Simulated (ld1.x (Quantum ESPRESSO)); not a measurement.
## Pseudopotential generation for thulium (Tm): PAW, LDA (PZ), fully relativistic.

ld1.x (Quantum ESPRESSO) 7.5 was run on this input:

```
&input
   title='Tm', zed=69., rel=2, dft='PZ', iswitch=3,
   config='[Xe] 4f13 5d0 6s1.75 6p0', rel_dist='average',
   nld=7, rlderiv=3.05, eminld=-15.0, emaxld=5.0, deld=0.04
 /
 &inputp
   pseudotype=3, lpaw=.true., tm=.true., lloc=-1, rcloc=0.95,
   nlcc=.true., new_core_ps=.true., rcore=0.80,
   which_augfun='PSQ', rmatch_augfun_nc=.true.,
   file_pseudopw='Tm.UPF', file_wfcaegen='ae.wfc', file_wfcncgen='nc.wfc', file_beta='beta', file_chi='chi', file_wfcusgen='us.wfc'
 /
8
5S  1  0   2.00   0.00  1.60  1.80  0.0
6S  2  0   1.75   0.00  1.60  1.80  0.0
5P  2  1   6.00   0.00  2.10  2.80  0.0
6P  3  1   0.00   0.00  2.10  2.80  0.0
4D  3  2  10.00   0.00  0.95  1.15  0.0
5D  4  2   0.00   0.00  0.95  1.15  0.0
4F  4  3  13.00   0.00  1.30  1.40  0.0
4F  4  3   0.00   0.05  1.30  1.40  0.0
 &test
   configts(1)='4d10 4f13 5s2 5p6 5d0 6s1.75 6p0'
 /
```

Command:

```bash
ld1.x < Tm.in > Tm.out
```

Output (shortened: banner, matrices, multipoles, cross overlaps and the repeated all-electron block are left out):

```
Program LD1 v.7.5
 classical turning point too close to mesh           4           3           3
 classical turning point too close to mesh           4           3          -4
 state nlj           4           3   2.5000000000000000       not converged
 state nlj           4           3   3.5000000000000000       not converged
 classical turning point too close to mesh           5           2           2
 classical turning point too close to mesh           5           2          -3
 classical turning point too close to mesh           6           1           1
 classical turning point too close to mesh           6           1          -2
 classical turning point too close to mesh           4           3           3
 classical turning point too close to mesh           4           3          -4
     --------------------------- All-electron run ----------------------------

     Tm
     dirac relativistic calculation

     atomic number is 69.00
     dft =PZ   lsd =0 sic =0 latt =0  beta=0.20 tr2=1.0E-14
     Exchange-correlation= PZ
                           (   1   1   0   0   0   0   0)
     mesh =1269 r(mesh) = 101.07810 a.u. xmin = -7.00 dx = 0.01250
     1 Ry =  13.60569312 eV, c = 137.03599908

     n l j   nl                  e(Ry)          e(Ha)          e(eV)
     Spin orbit split results
     1 0 0.5 1S 1( 2.00)     -4348.7908     -2174.3954    -59168.3127
     2 0 0.5 2S 1( 2.00)      -733.4595      -366.7297     -9979.2247
     2 1 0.5 2P 1( 2.00)      -699.3128      -349.6564     -9514.6351
     2 1 1.5 2P 1( 4.00)      -627.3468      -313.6734     -8535.4883
     3 0 0.5 3S 1( 2.00)      -164.8846       -82.4423     -2243.3696
     3 1 0.5 3P 1( 2.00)      -149.8344       -74.9172     -2038.6011
     3 1 1.5 3P 1( 4.00)      -134.6433       -67.3216     -1831.9152
     4 0 0.5 4S 1( 2.00)       -32.5284       -16.2642      -442.5708
     4 1 0.5 4P 1( 2.00)       -26.4791       -13.2396      -360.2670
     4 1 1.5 4P 1( 4.00)       -23.0347       -11.5174      -313.4034
     3 2 1.5 3D 1( 4.00)      -108.8901       -54.4450     -1481.5249
     3 2 2.5 3D 1( 6.00)      -105.5672       -52.7836     -1436.3155
     5 0 0.5 5S 1( 2.00)        -4.0437        -2.0218       -55.0172
     5 1 0.5 5P 1( 2.00)        -2.4074        -1.2037       -32.7550
     5 1 1.5 5P 1( 4.00)        -1.9837        -0.9918       -26.9894
     4 2 1.5 4D 1( 4.00)       -13.0679        -6.5339      -177.7976
     4 2 2.5 4D 1( 6.00)       -12.4413        -6.2207      -169.2727
     4 3 2.5 4F 1( 5.57)        -0.4080        -0.2040        -5.5508
     4 3 3.5 4F 1( 7.43)        -0.3198        -0.1599        -4.3516
     5 2 1.5 5D 1( 0.00)        -0.1800        -0.0900        -2.4491
     5 2 2.5 5D 1( 0.00)        -0.1637        -0.0818        -2.2266
     6 0 0.5 6S 1( 1.75)        -0.3912        -0.1956        -5.3224
     6 1 0.5 6P 1( 0.00)        -0.1793        -0.0897        -2.4397
     6 1 1.5 6P 1( 0.00)        -0.1560        -0.0780        -2.1230
     Averaged results
     1 0     1S 1( 2.00)     -4348.7908     -2174.3954    -59168.3127
     2 0     2S 1( 2.00)      -733.4595      -366.7297     -9979.2247
     2 1     2P 1( 6.00)      -651.3355      -325.6677     -8861.8706
     3 0     3S 1( 2.00)      -164.8846       -82.4423     -2243.3696
     3 1     3P 1( 6.00)      -139.7070       -69.8535     -1900.8105
     4 0     4S 1( 2.00)       -32.5284       -16.2642      -442.5708
     4 1     4P 1( 6.00)       -24.1829       -12.0914      -329.0246
     3 2     3D 1(10.00)      -106.8964       -53.4482     -1454.3992
     5 0     5S 1( 2.00)        -4.0437        -2.0218       -55.0172
     5 1     5P 1( 6.00)        -2.1249        -1.0625       -28.9113
     4 2     4D 1(10.00)       -12.6919        -6.3460      -172.6826
     4 3     4F 1(13.00)        -0.3576        -0.1788        -4.8655
     5 2     5D 1( 0.00)        -0.1702        -0.0851        -2.3156
     6 0     6S 1( 1.75)        -0.3912        -0.1956        -5.3224
     6 1     6P 1( 0.00)        -0.1638        -0.0819        -2.2286

     final scf error:  5.7E-15 reached in  37 iterations

     Etot =  -27147.316798 Ry,  -13573.658399 Ha, -369358.061472 eV

     Ekin =   30058.976378 Ry,   15029.488189 Ha,  408973.208195 eV
     Encl =  -67306.375806 Ry,  -33653.187903 Ha, -915749.894433 eV
     Eh   =   10656.715772 Ry,    5328.357886 Ha,  144992.004487 eV
     Exc  =    -556.633143 Ry,    -278.316571 Ha,   -7573.379721 eV

     normalization and overlap integrals

     s(1S/1S) =  1.000000  <r> =   0.0200  <r2> =    0.0005  r(max) =   0.0126
     s(2S/2S) =  1.000000  <r> =   0.0843  <r2> =    0.0085  r(max) =   0.0718
     s(2P/2P) =  1.000000  <r> =   0.0701  <r2> =    0.0061  r(max) =   0.0545
     s(2P/2P) =  1.000000  <r> =   0.0775  <r2> =    0.0073  r(max) =   0.0603
     s(3S/3S) =  1.000000  <r> =   0.2207  <r2> =    0.0558  r(max) =   0.2026
     s(3P/3P) =  1.000000  <r> =   0.2104  <r2> =    0.0515  r(max) =   0.1903
     s(3P/3P) =  1.000000  <r> =   0.2243  <r2> =    0.0584  r(max) =   0.2051
     s(4S/4S) =  1.000000  <r> =   0.4980  <r2> =    0.2804  r(max) =   0.4623
     s(4P/4P) =  1.000000  <r> =   0.5062  <r2> =    0.2922  r(max) =   0.4681
     s(4P/4P) =  1.000000  <r> =   0.5385  <r2> =    0.3303  r(max) =   0.4921
     s(3D/3D) =  1.000000  <r> =   0.1974  <r2> =    0.0458  r(max) =   0.1618
     s(3D/3D) =  1.000000  <r> =   0.2017  <r2> =    0.0477  r(max) =   0.1638
     s(5S/5S) =  1.000000  <r> =   1.2307  <r2> =    1.7093  r(max) =   1.0952
     s(5P/5P) =  1.000000  <r> =   1.3934  <r2> =    2.2174  r(max) =   1.1953
     s(5P/5P) =  1.000000  <r> =   1.5123  <r2> =    2.6171  r(max) =   1.2884
     s(4D/4D) =  1.000000  <r> =   0.5653  <r2> =    0.3716  r(max) =   0.4983
     s(4D/4D) =  1.000000  <r> =   0.5768  <r2> =    0.3867  r(max) =   0.5045
     s(4F/4F) =  1.000000  <r> =   0.7972  <r2> =    0.8860  r(max) =   0.4921
     s(4F/4F) =  1.000000  <r> =   0.8216  <r2> =    0.9585  r(max) =   0.4983
     s(5D/5D) =  1.000000  <r> =   3.1689  <r2> =   12.7578  r(max) =   2.0206
     s(5D/5D) =  1.000000  <r> =   3.3347  <r2> =   14.1304  r(max) =   2.1242
     s(6S/6S) =  1.000000  <r> =   3.8075  <r2> =   16.4863  r(max) =   3.2088
     s(6P/6P) =  1.000000  <r> =   5.0683  <r2> =   29.4353  r(max) =   4.2245
     s(6P/6P) =  1.000000  <r> =   5.4449  <r2> =   33.9181  r(max) =   4.5535

     ------------------------ End of All-electron run ------------------------

     --------------------- Generating PAW atomic setup --------------------

      Generating local potential from pseudized AE potential:
      Matching radius rcloc =   0.9500

      Local pseudo, rcloc= 0.943 Estimated cut-off energy=    27.97 Ry

      Computing core charge for nlcc:

       r > 0.80 : true rho core
      Core charge pseudized with two Bessel functions
      Integrated core pseudo-charge :  11.00

     Fully relativistic calculation: |psi|^2

     Wfc 5S LC norm =  0.99968585 SC norm =  0.00031414 missing  0.00000001
     Speed at rcutus      0.625 a.u.,  v/c =  0.004564,  (v/c)^2 = -0.00002083

     Wfc 6S LC norm =  0.99996865 SC norm =  0.00002941 missing  0.00000194
     Speed at rcutus      0.319 a.u.,  v/c =  0.002330,  (v/c)^2 =  0.00000543

     Wfc 5P LC norm =  0.99975611 SC norm =  0.00024386 missing  0.00000003
     Speed at rcutus      0.224 a.u.,  v/c =  0.001637,  (v/c)^2 = -0.00000268

     Wfc 5P LC norm =  0.99979226 SC norm =  0.00020756 missing  0.00000018
     Speed at rcutus      0.245 a.u.,  v/c =  0.001785,  (v/c)^2 = -0.00000319

     Wfc 6P LC norm =  0.99998307 SC norm =  0.00001652 missing  0.00000041
     Speed at rcutus      0.326 a.u.,  v/c =  0.002381,  (v/c)^2 =  0.00000567

     Wfc 6P LC norm =  0.99998504 SC norm =  0.00001243 missing  0.00000252
     Speed at rcutus      0.272 a.u.,  v/c =  0.001987,  (v/c)^2 =  0.00000395

     Wfc 4D LC norm =  0.99884249 SC norm =  0.00115751 missing  0.00000000
     Speed at rcutus      0.703 a.u.,  v/c =  0.005128,  (v/c)^2 = -0.00002630

     Wfc 4D LC norm =  0.99887980 SC norm =  0.00112020 missing  0.00000000
     Speed at rcutus      0.702 a.u.,  v/c =  0.005119,  (v/c)^2 = -0.00002621

     Wfc 5D LC norm =  0.99994888 SC norm =  0.00005097 missing  0.00000015
     Speed at rcutus      1.058 a.u.,  v/c =  0.007718,  (v/c)^2 =  0.00005957

     Wfc 5D LC norm =  0.99995410 SC norm =  0.00004192 missing  0.00000398
     Speed at rcutus      0.969 a.u.,  v/c =  0.007073,  (v/c)^2 =  0.00005002

     Wfc 4F LC norm =  0.99932648 SC norm =  0.00067352 missing  0.00000000
     Speed at rcutus      0.964 a.u.,  v/c =  0.007032,  (v/c)^2 =  0.00004945

     Wfc 4F LC norm =  0.99934684 SC norm =  0.00065304 missing  0.00000013
     Speed at rcutus      0.997 a.u.,  v/c =  0.007273,  (v/c)^2 =  0.00005290
      Wfc-us  5S rcutus= 1.806  Estimated cut-off energy=    16.44 Ry
      Wfc-us  6S rcutus= 1.806  Estimated cut-off energy=    32.07 Ry
      Wfc-us  5P rcutus= 2.832  Estimated cut-off energy=    11.06 Ry
      Wfc-us  5P rcutus= 2.832  Estimated cut-off energy=    10.88 Ry
      Wfc-us  6P rcutus= 2.832  Estimated cut-off energy=    20.80 Ry
      Wfc-us  6P rcutus= 2.832  Estimated cut-off energy=    20.51 Ry
      Wfc-us  4D rcutus= 1.151  Estimated cut-off energy=    94.88 Ry
      Wfc-us  4D rcutus= 1.151  Estimated cut-off energy=    94.60 Ry
      Wfc-us  5D rcutus= 1.151  Estimated cut-off energy=    77.74 Ry
      Wfc-us  5D rcutus= 1.151  Estimated cut-off energy=    77.29 Ry
      Wfc-us  4F rcutus= 1.406  Estimated cut-off energy=    80.74 Ry
      Wfc-us  4F rcutus= 1.406  Estimated cut-off energy=    80.60 Ry
      Wfc-us  4F rcutus= 1.406  Estimated cut-off energy=    92.50 Ry
      Wfc-us  4F rcutus= 1.406  Estimated cut-off energy=    88.25 Ry

     Required augmentation: PSQ   radius:    2.800000

     Q pseudized with Bessel functions
     Expected ecutrho=    1138.1114 due to l1=  3   l2=  3

     Estimated PAW energy =-1651.312769 Ryd

     ------------------- End of pseudopotential generation -------------------

 classical turning point too close to mesh           4           3           3
 classical turning point too close to mesh           4           3          -4
 state nlj           4           3   2.5000000000000000       not converged
 state nlj           4           3   3.5000000000000000       not converged
 classical turning point too close to mesh           5           2           2
 classical turning point too close to mesh           5           2          -3
 classical turning point too close to mesh           6           1           1
 classical turning point too close to mesh           6           1          -2
 classical turning point too close to mesh           4           3           3
 classical turning point too close to mesh           4           3          -4
     Computing logarithmic derivative in   3.03334

       Warning: n=4, l=2 expected 1 nodes, found 0
       Setting wfc to zero for this iteration
       (This warning will only be printed once per wavefunction)

       Zero norm: self consistency problem; state:  8 (l=  2, j=1.5)
     Computing logarithmic derivative in   3.03334
     Computing the partial wave expansion
     R is outside the sphere for l=    0 j= 0.50
     R is outside the sphere for l=    0 j= 0.50
     R is outside the sphere for l=    1 j= 0.50
     R is outside the sphere for l=    1 j= 0.50
     R is outside the sphere for l=    1 j= 1.50
     R is outside the sphere for l=    1 j= 1.50
     R is outside the sphere for l=    2 j= 1.50
     R is outside the sphere for l=    2 j= 1.50
     R is outside the sphere for l=    2 j= 2.50
     R is outside the sphere for l=    2 j= 2.50
     R is outside the sphere for l=    3 j= 2.50
     R is outside the sphere for l=    3 j= 2.50
     R is outside the sphere for l=    3 j= 3.50
     R is outside the sphere for l=    3 j= 3.50

     ---------------------- Testing the pseudopotential ----------------------

     Tm
     dirac relativistic calculation

     atomic number is 69.00   valence charge is 33.00
     dft = SLA  PZ   NOGX NOGC   lsd =0 sic =0 latt =0  beta=0.20 tr2=1.0E-14
     mesh =1269 r(mesh) = 101.07810 xmin = -7.00 dx = 0.01250

     n l  j  nl             e AE (Ry)       e PS (Ry)    De AE-PS (Ry)
     3 2 1.5 4D   1( 4.00)      -13.06788      -13.06788       -0.00000
     3 2 2.5 4D   1( 6.00)      -12.44131      -12.44131        0.00000
     4 3 2.5 4F   1( 5.57)       -0.40797       -0.40797       -0.00000
     4 3 3.5 4F   1( 7.43)       -0.31983       -0.31984        0.00001
     1 0 0.5 5S   1( 2.00)       -4.04369       -4.04369        0.00000
     2 1 0.5 5P   1( 2.00)       -2.40745       -2.40745        0.00000
     2 1 1.5 5P   1( 4.00)       -1.98369       -1.98369        0.00000
     4 2 1.5 5D   1( 0.00)       -0.18001       -0.18001        0.00000
     4 2 2.5 5D   1( 0.00)       -0.16365       -0.16365       -0.00001
     2 0 0.5 6S   1( 1.75)       -0.39119       -0.39119       -0.00000
     3 1 0.5 6P   1( 0.00)       -0.17931       -0.17931       -0.00000
     3 1 1.5 6P   1( 0.00)       -0.15604       -0.15604        0.00000

     eps = 2.1E-15  iter =  6

     Etot =  -27147.316798 Ry,  -13573.658399 Ha, -369358.061472 eV
     Etotps = -1651.312741 Ry,    -825.656371 Ha,  -22467.254411 eV

     Ekin =    1674.530918 Ry,     837.265459 Ha,   22783.153800 eV
     Encl =   -3838.687806 Ry,   -1919.343903 Ha,  -52228.008288 eV
     Ehrt =    1069.477300 Ry,     534.738650 Ha,   14550.979942 eV
     Ecxc =    -556.633153 Ry,    -278.316577 Ha,   -7573.379865 eV
     (Ecc =     -34.362578 Ry,     -17.181289 Ha,    -467.526684 eV)

     ---------------------- End of pseudopotential test ----------------------
```

Generation and configuration tests took about 10 s on one core of a shared server CPU.
